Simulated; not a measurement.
Species: Ge III. Configuration: [Ar] 3d10 4s1 4p1 (not the ground configuration). Method: scalar-relativistic Kohn-Sham, exchange-only LDA, spin-polarised, spherical densities, finite nucleus; open shells are filled with parallel spins first; Fermi nuclear charge, rms radius 4.0742 fm; computed with a radial shooting solver on a logarithmic mesh with Libxc functionals.

X-ray form factor f0, the Fourier transform of the density (f0(0) = 30):

sin(theta)/lambda (1/angstrom)  f0 (electrons)
0.05                                    29.618
0.1                                     28.577
0.15                                    27.117
0.2                                     25.473
0.25                                    23.794
0.3                                     22.144
0.4                                     19.016
0.5                                     16.187
0.6                                     13.744
0.8                                     10.163
1                                        8.051
1.25                                     6.623
1.5                                      5.765
2                                        4.426

Cost: the run behind this took 0.13 s of wall time on one thread (processor not recorded).
